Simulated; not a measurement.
Reaction (substitution at a C–Ga bond): `C[O][Ga]([CH3])[SH]` + `C[O][SnH2][NH2]` → `C[NH][SnH2][O]C` + `C[O][GaH][SH]`

Isolated molecules relaxed with PBE0-D4/def2-TZVP; ΔE leaves out vibrations. CBS: MP2 limit from def2 TZ/QZ plus the TZ coupled-cluster correction, frozen cores. DFT in def2-TZVPP. B3LYP here is the variant with VWN-RPA as its local correlation; programs differ in this. Elements past krypton have def2 core potentials. For Ga, Sn outer-core shells are correlated without core-valence functions, which leaves a few kJ/mol of doubt a bond. Scalar relativity is left out up to krypton. Each species was taken in one conformer, which may not be the lowest.

```tsv
level	ΔE (kcal/mol)	difference from CCSD(T)/CBS
PBE-D4	18.4	-1.8
r2SCAN-D4	19.4	-0.8
PBE0-D4	18.9	-1.3
B3LYP-D4	18.2	-2.0
ωB97M-V	19.2	-1.0
r2SCAN	19.5	-0.7
PBE0	19.2	-1.0
B3LYP	18.9	-1.3
HF/def2-TZVPP	17.8	-2.4
MP2/def2-TZVPP	20.8	0.6
SCS-MP2/def2-TZVPP	19.6	-0.6
CCSD(T)/def2-TZVPP	19.7	-0.5
HF/def2-QZVPP	17.6	-2.6
MP2/def2-QZVPP	21.0	0.8
SCS-MP2/def2-QZVPP	19.8	-0.4
HF/CBS(def2)	17.5	-2.7
CCSD(T)/CBS	20.2	0
```

Largest T1 diagnostic among the species: 0.014.

In def2-TZVPP, CCSD(T) changes the Hartree–Fock value by +1.8 kcal/mol (the triples alone add +0.1 kcal/mol) and MP2 changes it by +3.0 kcal/mol.

CCSD(T)/CBS has its own doubt, a few kJ/mol and more with outer-core shells, so smaller differences from it don't rank the levels.

Wall times of runs on species here (9 to 14 atoms): PBE-D4/def2-TZVPP single point (4 runs), 2.2 to 16 s each on 2 to 4 threads, plus one NVIDIA H100 GPU for 2 of the runs; CCSD(T)/def2-QZVPP single point, 5.4 min on one NVIDIA H100 GPU, with 2 threads. They ran on AMD EPYC 7R13 or Arm Neoverse V2 (where recorded). Some hosts and some GPUs were shared, and the program was a development build.
